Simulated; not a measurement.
C$_{3}$H$_{9}$B (`CBCC`). Charge 0, multiplicity 1.

```xyz
13

C    -0.593   -1.591   -0.426
B    -0.961   -0.336    0.420
C    -0.092    0.956    0.541
C     1.237    1.017   -0.200
H    -1.227   -1.547   -1.325
H    -0.872   -2.527    0.066
H     0.443   -1.648   -0.764
H    -2.015   -0.337    1.005
H     0.056    1.126    1.619
H    -0.737    1.800    0.255
H     1.913    0.223    0.128
H     1.750    1.969   -0.041
H     1.098    0.896   -1.277
```

**Question.** List the harmonic frequencies (cm⁻¹, unscaled) at PBE0-D4/def2-TZVP. (Best estimate.)

**Answer.** The program gave: 62, 88, 209, 231, 473, 519, 600, 747, 861, 881, 965, 1028, 1052, 1102, 1219, 1257, 1312, 1328, 1403, 1412, 1435, 1462, 1493, 1498, 2555, 3000, 3011, 3023, 3044, 3086, 3112, 3113, 3134.

**Question.** Is this a minimum?

**Answer.** Yes, all 33 modes are real.

**Question.** Give the ideal-gas thermochemistry at 298.15 K and 1 bar (rigid rotor, harmonic oscillator; point group C1, symmetry number 1).

**Answer.** Zero-point energy 297.3 kJ/mol; H(298) − E = 316.9 kJ/mol; entropy 324.9 J/(mol·K), of which translation 159.0, rotation 103.4, vibration 62.4; G(298) − E = 220.1 kJ/mol. Modes under 100 cm⁻¹ are hindered rotations or soft bends, so the harmonic entropy is rough.

**Question.** Rotational constants (cm⁻¹)?

**Answer.** 0.4507, 0.1585, 0.1252.

Wall times of runs on this molecule (13 atoms): PBE0-D4/def2-TZVP relaxation, 35 s; PBE0-D4/def2-TZVP vibrational analysis, 2.7 min. They ran on 2 threads (processor not recorded). The program was a development build.
